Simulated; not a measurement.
All-electron atom: Pa+ in [Rn] 5f2 7s2. All-electron calculation, Dirac Kohn-Sham, PBEsol, spin-unpolarised, spherical densities, finite nucleus; open shells fill j = l - 1/2 first; Fermi nuclear charge, rms radius 5.6995 fm. Program: a radial shooting solver on a logarithmic mesh with Libxc functionals.

Normalised radial functions P(r) = r R(r) (large component), r in bohr:

| r | 5f5/2 |
|---|---|
| 0.001674 | 0.0000 |
| 0.002288 | 0.0000 |
| 0.00315 | 0.0000 |
| 0.004304 | 0.0000 |
| 0.005927 | 0.0000 |
| 0.008097 | 0.0001 |
| 0.01115 | 0.0002 |
| 0.01536 | 0.0005 |
| 0.02098 | 0.0016 |
| 0.02889 | 0.0045 |
| 0.03947 | 0.0120 |
| 0.05435 | 0.0309 |
| 0.07485 | 0.0727 |
| 0.1023 | 0.1486 |
| 0.1408 | 0.2640 |
| 0.1924 | 0.3755 |
| 0.2649 | 0.3956 |
| 0.3648 | 0.2193 |
| 0.4984 | -0.1431 |
| 0.6864 | -0.5626 |
| 0.9377 | -0.8163 |
| 1.291 | -0.8228 |
| 1.764 | -0.6485 |
| 2.43 | -0.4092 |
| 3.346 | -0.2096 |
| 4.571 | -0.0861 |
| 6.295 | -0.0238 |
| 8.6 | -0.0041 |
| 11.84 | -0.0003 |

5f5/2: eigenvalue -9.717 eV, 1 radial node at r = 0.447 bohr, <r> = 1.54 bohr, 90 % of the charge inside 2.52 bohr.

The run behind this needed 0.25 s of wall time on one thread (processor not recorded).
